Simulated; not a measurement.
The numbers below are computed, except where a source is named.
These are the eigenvalues of the occupied orbitals of an atom or ion with whole-number occupations (Ry). Level of theory: scalar-relativistic Kohn-Sham, AM05, spin-unpolarised, spherical densities, finite nucleus; Fermi nuclear charge, rms radius of each element as measured or else 0.836 A^(1/3) + 0.57 fm (a radial shooting solver on a logarithmic mesh with Libxc functionals).

1s: -7442.852
2s: -1363.566
2p: -1153.892
3s: -337.9080
3p: -278.7876
3d: -222.8513
4s: -83.25873
4p: -63.89426
4d: -42.87007
4f: -20.03116
5s: -18.34080
5p: -12.60002
5d: -6.27529
6s: -4.02182
6p: -2.71004

Which element is it, and in what charge state? The configuration may be excited.

Answer. Z = 87, francium, charge +3: Fr3+ in [Hg] 6p4. The list shows which subshells hold electrons but not how many an open one holds; the 1s level, -3721.4 hartree, gives Z - s = 86.3 by -(Z - s)^2/2, which with screening and relativity narrows Z to a few neighbours, and the depths of the outer levels then fix element, charge and occupations together.

The calculation behind this took 0.16 s of wall time on one thread (processor not recorded).
